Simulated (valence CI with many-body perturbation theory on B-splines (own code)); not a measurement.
E1 line list for At LXXII

Computed by configuration interaction combined with many-body perturbation theory (CI+MBPT): four valence electrons over a frozen Dirac-Fock core [Ne], radial functions for each j: 11 s, 11 p, 9 d, 7 f, 5 g, 2 h, 1 i, with the one-electron correlation potential Σ1 (screened to all orders), the two-electron term Σ2, the three-electron term Σ3, Breit, model QED; selected single and double excitations, second order for the rest (own B-spline code, finite nucleus).

The last digits are not significant, and no measured levels were compared; by estimate large intervals hold to a few tenths of a per cent, small ones and those within an open d or f shell to about a per cent.

Lines 151 to 200 of 271 in falling wavelength, among levels below 2159.8 eV, chosen from the strongest by gf and those to the six lowest levels. Wavelengths and rates use the calculated energies. Electric multipoles are in the length gauge, E1 and E2 with the static RPA response of the core. Weak lines are less certain than strong ones. Lines between different terms over intervals too small for the method are left out, as are lines whose strength nearly cancels. The highest levels of a list are the least certain.

Levels are named by their leading jj configuration (3d3/2^4 stands for four electrons in 3d with j = 3/2), which in mixed levels can hold well under half, so a name can repeat and another be missing. Letters in brackets count levels of one name in rising energy.

```tsv
λ vac (nm)	Upper	Lower	A (s⁻¹)	log gf	Branch %
1.328	(3s 3p1/2 3p3/2 3d3/2) J=1 [a]	(3s 3p1/2^2 3p3/2) J=2	1.17e+11	-2.03	54.0
1.328	(3s 3p1/2^2 3p3/2) J=1	(3s^2 3p1/2^2) J=0	2.07e+12	-0.78	96.0
1.325	(3p1/2^2 3p3/2 3d3/2) J=3	(3s 3p1/2^2 3d3/2) J=2	2.39e+12	-0.36	90.4
1.323	(3p1/2^2 3p3/2 3d3/2) J=1	(3s 3p1/2^2 3d3/2) J=2	9.68e+11	-1.12	31.9
1.323	(3s 3p1/2 3p3/2 3d3/2) J=3 [b]	(3s^2 3p1/2 3d3/2) J=2	1.13e+12	-0.68	14.7
1.322	(3p1/2^2 3p3/2 3d3/2) J=0	(3s 3p1/2^2 3d3/2) J=1	1.61e+12	-1.37	90.9
1.321	(3p1/2^2 3p3/2^2) J=0	(3s 3p1/2^2 3p3/2) J=1	4.21e+12	-0.96	96.3
1.319	(3s 3p1/2 3p3/2 3d3/2) J=3 [a]	(3s 3p1/2^2 3p3/2) J=2	1.37e+11	-1.60	57.4
1.316	(3s 3p1/2 3p3/2^2) J=2 [b]	(3s^2 3p1/2 3p3/2) J=1	1.63e+11	-1.67	3.9
1.315	(3s 3p1/2 3p3/2 3d3/2) J=1 [b]	(3s^2 3p1/2 3d3/2) J=2	8.00e+11	-1.21	9.7
1.314	(3s 3p1/2 3p3/2 3d5/2) J=3 [d]	(3s^2 3p1/2 3d5/2) J=3	3.38e+12	-0.21	59.6
1.314	(3s 3p1/2 3p3/2 3d5/2) J=2 [c]	(3s^2 3p1/2 3d5/2) J=3	4.84e+11	-1.20	16.5
1.313	(3s 3p1/2 3p3/2^2) J=1 [a]	(3s^2 3p1/2 3p3/2) J=1	3.35e+12	-0.59	97.9
1.313	(3s 3p1/2 3p3/2 3d5/2) J=1 [c]	(3s^2 3p1/2 3d5/2) J=2	1.29e+12	-1.00	62.6
1.311	(3s 3p1/2 3p3/2 3d5/2) J=3 [d]	(3s^2 3p1/2 3d5/2) J=2	1.39e+12	-0.60	24.6
1.311	(3p1/2^2 3p3/2 3d3/2) J=1	(3s 3p1/2^2 3d3/2) J=1	1.82e+12	-0.85	59.9
1.311	(3s 3p1/2 3p3/2 3d5/2) J=2 [c]	(3s^2 3p1/2 3d5/2) J=2	1.42e+12	-0.74	48.5
1.310	(3s 3p1/2 3p3/2 3d3/2) J=2 [b]	(3s 3p1/2^2 3p3/2) J=1	2.61e+11	-1.47	6.3
1.309	(3s 3p1/2 3p3/2 3d3/2) J=3 [c]	(3s^2 3p1/2 3d3/2) J=2	7.49e+12	0.13	88.2
1.308	(3s 3p1/2 3p3/2 3d3/2) J=2 [c]	(3s^2 3p1/2 3d3/2) J=2	9.79e+11	-0.90	7.9
1.308	(3s 3p1/2 3d3/2^2) J=2	(3s 3p1/2^2 3d3/2) J=1	3.43e+12	-0.36	95.8
1.308	(3s 3p1/2 3p3/2^2) J=1 [b]	(3s^2 3p1/2 3p3/2) J=2	8.37e+12	-0.19	76.6
1.307	(3s 3p1/2 3p3/2 3d3/2) J=1 [c]	(3s^2 3p1/2 3d3/2) J=2	8.88e+12	-0.17	90.8
1.303	(3p1/2^2 3p3/2^2) J=2	(3s 3p1/2^2 3p3/2) J=2	1.08e+12	-0.86	29.6
1.299	(3s 3p1/2 3p3/2 3d5/2) J=2 [d]	(3s^2 3p1/2 3d5/2) J=3	6.95e+12	-0.06	71.6
1.296	(3s 3p1/2 3p3/2 3d5/2) J=2 [d]	(3s^2 3p1/2 3d5/2) J=2	1.71e+12	-0.67	17.6
1.295	(3s 3p1/2 3d3/2^2) J=3	(3s 3p1/2^2 3d3/2) J=2	5.40e+12	-0.02	98.3
1.293	(3s 3p1/2 3p3/2^2) J=1 [b]	(3s^2 3p1/2 3p3/2) J=1	2.50e+12	-0.73	22.9
1.290	(3s 3p1/2 3p3/2 3d3/2) J=1 [b]	(3s 3p1/2^2 3p3/2) J=1	3.20e+11	-1.62	3.9
1.283	(3s 3p1/2 3p3/2 3d3/2) J=2 [c]	(3s 3p1/2^2 3p3/2) J=1	4.40e+11	-1.27	3.6
1.282	(3s 3p1/2 3p3/2 3d3/2) J=1 [c]	(3s 3p1/2^2 3p3/2) J=1	1.85e+11	-1.86	1.9
1.272	(3s^2 3d3/2^2) J=2	(3s^2 3p1/2 3d3/2) J=1	1.54e+13	0.27	67.2
1.269	(3s 3p1/2 3p3/2 3d3/2) J=2 [b]	(3s 3p1/2^2 3p3/2) J=2	1.01e+12	-0.91	24.4
1.266	(3s 3p1/2 3p3/2 3d3/2) J=2 [d]	(3s^2 3p1/2 3d3/2) J=2	4.21e+12	-0.30	27.0
1.264	(3s 3p1/2 3p3/2 3d3/2) J=1 [d]	(3s^2 3p1/2 3d3/2) J=2	2.46e+11	-1.75	1.4
1.257	(3s^2 3p3/2 3d3/2) J=3	(3s^2 3p1/2 3p3/2) J=2	7.11e+12	0.07	100.0
1.257	(3s 3p1/2 3p3/2 3d3/2) J=3 [b]	(3s 3p1/2^2 3p3/2) J=2	6.49e+12	0.03	84.5
1.252	(3s^2 3d3/2 3d5/2) J=3	(3s^2 3p1/2 3d5/2) J=3	8.46e+12	0.14	61.7
1.250	(3s 3p1/2 3p3/2 3d3/2) J=1 [b]	(3s 3p1/2^2 3p3/2) J=2	7.03e+12	-0.31	85.4
1.249	(3s^2 3d3/2 3d5/2) J=3	(3s^2 3p1/2 3d5/2) J=2	4.66e+12	-0.12	34.0
1.246	(3s^2 3p3/2 3d3/2) J=1	(3s^2 3p1/2 3p3/2) J=2	1.07e+12	-1.13	7.8
1.245	(3s^2 3p3/2 3d3/2) J=2	(3s^2 3p1/2 3p3/2) J=2	1.24e+13	0.16	72.5
1.244	(3s 3p1/2 3p3/2 3d3/2) J=3 [c]	(3s 3p1/2^2 3p3/2) J=2	9.45e+11	-0.81	11.1
1.244	(3s 3p1/2 3p3/2 3d3/2) J=2 [c]	(3s 3p1/2^2 3p3/2) J=2	1.06e+13	0.09	86.0
1.243	(3s 3p1/2 3p3/2 3d3/2) J=1 [c]	(3s 3p1/2^2 3p3/2) J=2	6.20e+11	-1.37	6.3
1.242	(3s 3p1/2 3p3/2 3d3/2) J=2 [d]	(3s 3p1/2^2 3p3/2) J=1	4.21e+12	-0.31	27.0
1.240	(3s 3p1/2 3p3/2 3d3/2) J=1 [d]	(3s 3p1/2^2 3p3/2) J=1	1.48e+13	0.01	86.2
1.237	(3s^2 3d3/2 3d5/2) J=4	(3s^2 3p1/2 3d5/2) J=3	1.02e+13	0.32	93.9
1.236	(3s^2 3d3/2 3d5/2) J=2	(3s^2 3p1/2 3d5/2) J=3	3.12e+12	-0.45	22.1
1.235	(3s 3p1/2 3p3/2 3d3/2) J=0 [b]	(3s 3p1/2^2 3p3/2) J=1	9.41e+12	-0.67	70.8
```

Task: How does gf follow from A for the line at 1.299 nm?

Result: gf = 1.4992 × (2J+1)_upper × A / σ², with σ = 7699519 cm⁻¹ and 2J+1 = 5: gf = 0.879.

The run behind this took 3.5 min (wall time) on one thread of Arm Neoverse V1. The host was shared, so the time is rough.
